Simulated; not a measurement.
One change: `C[O][Al]([F])[F]` becomes `C[O][Ga]([F])[F]`.

PBE0-D4/def2-TZVP geometries, multiplicity 1. Each molecule was computed in one conformer, which needn't be the lowest.

Scalar relativity is left out up to krypton.

```csv
property,`C[O][Al]([F])[F]`
LUMO energy (B3LYP/def2-TZVPP) / eV,-1.31
HOMO energy (PBE0/def2-TZVPP) / eV,-8.73
HOMO energy (ωB97M-V/def2-TZVPP) / eV,-11.15
size of the dipole moment (ωB97M-V/def2-TZVPP) / D,2.08
LUMO energy (ωB97M-V/def2-TZVPP) / eV,0.66
HOMO–LUMO gap (B3LYP/def2-TZVPP) / eV,7.19
```

Question: What does the change do to each property? (An estimate is asked.)

Answer: the program gave:
```csv
property,`C[O][Ga]([F])[F]`,shift
LUMO energy (B3LYP/def2-TZVPP) / eV,-2.08,-0.77
HOMO energy (PBE0/def2-TZVPP) / eV,-8.74,-0.01
HOMO energy (ωB97M-V/def2-TZVPP) / eV,-11.15,0.00
size of the dipole moment (ωB97M-V/def2-TZVPP) / D,2.21,0.13
LUMO energy (ωB97M-V/def2-TZVPP) / eV,0.25,-0.41
HOMO–LUMO gap (B3LYP/def2-TZVPP) / eV,6.44,-0.75
```

Dipoles are sizes alone; their direction can turn.

B3LYP here is the variant with VWN-RPA as its local correlation; programs differ in this.

Positive LUMOs are unbound, so they and the gaps depend on the basis.

Wall-clock times of runs on species here (8 atoms): PBE0-D4/def2-TZVPP single point (2 runs), 2.6 to 7 s each; B97M-V/def2-TZVPP single point (2 runs), 7.5 to 15 s each; PBE0-D4/def2-TZVP relaxation (2 runs), 36 s to 2 min each; PBE0-D4/def2-TZVP vibrational analysis (2 runs), 1.7 to 5.2 min each. They ran on 2 to 4 threads (processor not recorded). The program was a development build.
